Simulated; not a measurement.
A set of 12 reactions (redistribution), with CCSD(T)/CBS values in kJ/mol:

```json
{"reaction": "`OC[SiH2][SiH3]` + `N[SiH](O)[SnH3]` → `OC[SiH2]O` + `N[SiH]([SiH3])[SnH3]`", "ΔE": "8.5"}
{"reaction": "`C[SiH]1N=C1N` + `FC#[C][GeH2][SiH3]` → `NC1=N[SiH]1[SiH3]` + `[CH3][GeH2][C]#CF`", "ΔE": "25.2"}
{"reaction": "`[F][Al]([Cl])[Cl]` + `O=C=[N][SnH2][Cl]` → `O=C=[N][Al]([F])[Cl]` + `[Cl][SnH2][Cl]`", "ΔE": "-23.1"}
{"reaction": "`CB[SiH2]BC` + `OBCO` → `CB[SiH2]O` + `CBCBO`", "ΔE": "-210.2"}
{"reaction": "`NC[SiH2]P` + `BN=CF` → `F/C=N/P` + `B[SiH2]CN`", "ΔE": "187.4"}
{"reaction": "`F[CH](S)[AlH][SiH3]` + `B/C=N\\BO` → `B/C=[N]\\[AlH][SiH3]` + `OBC(F)S`", "ΔE": "-50.3"}
{"reaction": "`F[BH][SnH2][SiH3]` + `[BH2][SnH2][CH2]Cl` → `[BH2][SnH2][BH]F` + `[SiH3][SnH2][CH2]Cl`", "ΔE": "10.7"}
{"reaction": "`N[SiH]([SiH3])Cl` + `N[SiH2]O[SiH](N)O` → `N[Si@H](Cl)O[Si@@H](N)O` + `N[SiH2][SiH3]`", "ΔE": "1.5"}
{"reaction": "`C[Si@@H](O)[Si@H](O)Cl` + `ClB1CC1` → `O[Si@@H](Cl)[Si@@H](O)Cl` + `CB1CC1`", "ΔE": "-30.9"}
{"reaction": "`[OH][Al]([F])[TeH]` + `BOCN` → `B[O][Al]([OH])[F]` + `NC[TeH]`", "ΔE": "-27.7"}
{"reaction": "`BCCBO` + `CC#C[SiH3]` → `CC#CBO` + `BCC[SiH3]`", "ΔE": "-5.3"}
{"reaction": "`C#C[SiH2][CH](F)[AlH2]` + `CC[SiH3]` → `C#C[SiH2]C[SiH3]` + `C[CH](F)[AlH2]`", "ΔE": "-9.5"}
```

Isolated molecules relaxed with PBE0-D4/def2-TZVP; ΔE leaves out vibrations. CCSD(T)/CBS is the MP2 limit (def2-TZVPP, def2-QZVPP) plus CCSD(T) − MP2 in def2-TZVPP, frozen cores. This one scheme is used for every species. Double bonds are as drawn, so ΔE can hold a change between cis and trans. Functionals use def2-TZVPP. B3LYP here is the variant with VWN-RPA as its local correlation; programs differ in this. def2 core potentials past Kr. For Ge, Sn, Te outer-core shells are correlated without core-valence functions, which leaves a few kJ/mol of doubt a bond. Scalar relativity is left out up to krypton. Each species was taken in one conformer, which may not be the lowest. Close contacts that the SMILES don't draw, and that count in the energies: Al···S 2.55 Å in `F[CH](S)[AlH][SiH3]`; N···B 1.92 Å in `B/C=N\BO`; N···B 1.76 Å in `B/C=[N]\[AlH][SiH3]`; Cl···B 2.10 Å in `[BH2][SnH2][CH2]Cl`.

Problem. Give the mean, mean absolute and largest difference (level minus CCSD(T)/CBS, kJ/mol) for: PBE0-D4, B3LYP-D4, ωB97X-V, ωB97M-V, PBE, r2SCAN, B3LYP, HF/def2-TZVPP, MP2/def2-TZVPP, SCS-MP2/def2-TZVPP, CCSD(T)/def2-TZVPP, HF/def2-QZVPP, MP2/def2-QZVPP, HF/CBS(def2). (An estimate is asked.)

Solution. The program gave:
| level | mean | mean absolute | largest |
| --- | --- | --- | --- |
| PBE0-D4 | 5.1 | 6.5 | 15.4 |
| B3LYP-D4 | 1.1 | 3.9 | 10.9 |
| ωB97X-V | 1.2 | 3.0 | 9.4 |
| ωB97M-V | 1.9 | 3.0 | 6.4 |
| PBE | 7.1 | 9.3 | 22.6 |
| r2SCAN | 3.6 | 5.4 | 14.0 |
| B3LYP | 0.1 | 4.9 | -10.1 |
| HF/def2-TZVPP | -8.5 | 11.7 | -44.8 |
| MP2/def2-TZVPP | -0.6 | 3.3 | -12.7 |
| SCS-MP2/def2-TZVPP | -2.3 | 3.1 | -9.0 |
| CCSD(T)/def2-TZVPP | 0.2 | 1.7 | 4.1 |
| HF/def2-QZVPP | -9.1 | 12.3 | -45.0 |
| MP2/def2-QZVPP | -0.9 | 3.3 | -14.2 |
| HF/CBS(def2) | -9.2 | 12.4 | -45.0 |

The largest T1 diagnostic in the set is 0.016, for `B/C=[N]\[AlH][SiH3]` (customary mark 0.02).

CCSD(T)/CBS is a level of theory with its own doubt, and the functionals carry their triple-zeta basis error, so these figures describe this set and don't rank the functionals.

Wall times of runs on species here (4 to 15 atoms): PBE0-D4/def2-TZVPP single point (48 runs), 0.65 to 7.5 s each on 2 to 4 threads, plus one NVIDIA H100 GPU for 4 of the runs; wB97X-V/def2-TZVPP single point (48 runs), 1.4 to 15 s each on 2 to 4 threads, plus one NVIDIA H100 GPU for 4 of the runs; wB97M-V/def2-TZVPP single point (48 runs), 1.9 to 20 s each on 2 to 4 threads, plus one NVIDIA H100 GPU for 4 of the runs; CCSD(T)/def2-QZVPP single point (2 runs), 16 to 20 s each on 2 to 4 threads, plus one NVIDIA H100 GPU for one of the runs; PBE0-D4/def2-TZVP relaxation (48 runs), 3.8 s to 1.7 min each on 2 to 4 threads, plus one NVIDIA H100 GPU for 4 of the runs; PBE0-D4/def2-TZVP vibrational analysis (31 runs), 8 s to 9.3 min each on 2 to 4 threads. They ran on various AMD EPYC, Arm Neoverse and Intel Xeon processors (where recorded). Some hosts and some GPUs were shared with other jobs. The program was a development build.
